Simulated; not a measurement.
A set of 12 reactions (substitution), with CCSD(T)/CBS values in kJ/mol:

```csv
reaction,ΔE
`C[CH2][Mg][O][SiH3]` + `NC(F)S` → `CSC(N)F` + `[CH3][Mg][O][SiH3]`,-35.0
`FCCO[SiH3]` + `C[SiH2]O` → `C[SiH2]OCF` + `CO[SiH3]`,27.2
`C[SiH2]C(C)F` + `[OH][Ti]12345678([F])([C@H]9[C@@H]1[C@@H]2[C@@H]3[C@H]94)[C@H]1[C@@H]5[C@@H]6[C@@H]7[C@H]18` → `C[O][Ti]12345678([F])([C@H]9[C@@H]1[C@@H]2[C@@H]3[C@H]94)[C@H]1[C@@H]5[C@@H]6[C@@H]7[C@H]18` + `C[SiH2]CF`,61.3
`C[SiH2]C(C)F` + HBr → `C[SiH2]C(F)Br` + CH₄,8.3
`C/C(Cl)=C\[SiH3]` + H–F → `F/C(Cl)=C\[SiH3]` + CH₄,49.0
`CC(O)(O)Cl` + H₂Te → `CC(O)(O)[TeH]` + HCl,-2.0
`O[SiH2]C(O)Br` + CH₃OH → `COC(O)Br` + `O[SiH3]`,36.2
`COCBCl` + `[SH][Mg][Cl]` → `C[S][Mg][Cl]` + `OCBCl`,-17.5
`NC(O)[SiH2]F` + HBr → `OC(Br)[SiH2]F` + NH₃,-18.4
`[SiH3]CCCl` + `O[SiH3]` → `[SiH3]CO[SiH3]` + `CCl`,73.3
`CC(O)(O)Cl` + HCl → `OC(O)(Cl)Cl` + CH₄,45.6
`CCC(=N)F` + NH₃ → `N=C(F)CN` + CH₄,28.0
```

Program: an electronic-structure code. Geometries: PBE0-D4/def2-TZVP. ΔE: electronic, gas phase. CBS: MP2 limit from def2 TZ/QZ plus the TZ coupled-cluster correction, frozen cores. This one scheme is used for every species. Double bonds are as drawn, so ΔE can hold a change between cis and trans. Functionals use def2-TZVPP. B3LYP here is the variant with VWN-RPA as its local correlation; programs differ in this. Elements past krypton have def2 core potentials. For Br, Mg, Te, Ti outer-core shells are correlated without core-valence functions, which leaves a few kJ/mol of doubt a bond. Scalar relativity is left out up to krypton. One conformer a species, not always the lowest.

Problem. Give the mean, mean absolute and largest difference (level minus CCSD(T)/CBS, kJ/mol) for: PBE0-D4, B3LYP-D4, ωB97X-V, ωB97M-V, B2PLYP, PBE0, MP2/def2-TZVPP, SCS-MP2/def2-TZVPP, CCSD/def2-TZVPP, CCSD(T)/def2-TZVPP, HF/def2-QZVPP, SCS-MP2/def2-QZVPP, MP2/CBS(def2), CCSD/CBS(def2). (Best estimate.)

Solution. The program gave:
| level | mean | mean absolute | largest |
| --- | --- | --- | --- |
| PBE0-D4 | -2.1 | 4.0 | -12.8 |
| B3LYP-D4 | -4.9 | 6.1 | -18.4 |
| ωB97X-V | -2.3 | 7.3 | -19.7 |
| ωB97M-V | -1.6 | 5.3 | -17.4 |
| B2PLYP | -3.3 | 5.4 | -17.7 |
| PBE0 | -2.1 | 5.2 | -18.2 |
| MP2/def2-TZVPP | -0.1 | 1.9 | 5.1 |
| SCS-MP2/def2-TZVPP | -1.0 | 2.8 | -8.6 |
| CCSD/def2-TZVPP | 0.9 | 5.1 | 8.4 |
| CCSD(T)/def2-TZVPP | -0.2 | 3.7 | -6.8 |
| HF/def2-QZVPP | -1.1 | 12.5 | 25.4 |
| SCS-MP2/def2-QZVPP | -0.7 | 1.1 | -4.7 |
| MP2/CBS(def2) | 0.1 | 4.6 | 9.5 |
| CCSD/CBS(def2) | 1.1 | 1.7 | 3.6 |

The largest T1 diagnostic in the set is 0.019, for `C[O][Ti]12345678([F])([C@H]9[C@@H]1[C@@H]2[C@@H]3[C@H]94)[C@H]1[C@@H]5[C@@H]6[C@@H]7[C@H]18` (customary mark 0.02).

CCSD(T)/CBS is a level of theory with its own doubt, and the functionals carry their triple-zeta basis error, so these figures describe this set and don't rank the functionals.

Wall times of runs on species here (2 to 27 atoms): PBE0-D4/def2-TZVPP single point (39 runs), 0.15 to 6.5 s each on 2 to 11 threads, plus one NVIDIA H100 GPU for 2 of the runs; CCSD(T)/def2-QZVPP single point (9 runs), 0.75 to 87 s each on 2 threads, plus one NVIDIA H100 GPU for one of the runs; B97M-V/def2-TZVPP single point (36 runs), 0.45 to 19 s each on 2 to 11 threads, plus one NVIDIA H100 GPU for 2 of the runs; wB97M-V/def2-TZVPP single point (39 runs), 0.55 to 24 s each on 2 to 11 threads, plus one NVIDIA H100 GPU for 2 of the runs; PBE0-D4/def2-TZVP relaxation (39 runs), 0.65 to 58 s each on 2 to 11 threads, plus one NVIDIA H100 GPU for 3 of the runs; PBE0-D4/def2-TZVP vibrational analysis (34 runs), 1.2 s to 3.3 min each on 2 to 4 threads. They ran on various AMD EPYC, Arm Neoverse and Intel Xeon processors (where recorded). Some hosts and some GPUs were shared, and the program was a development build.
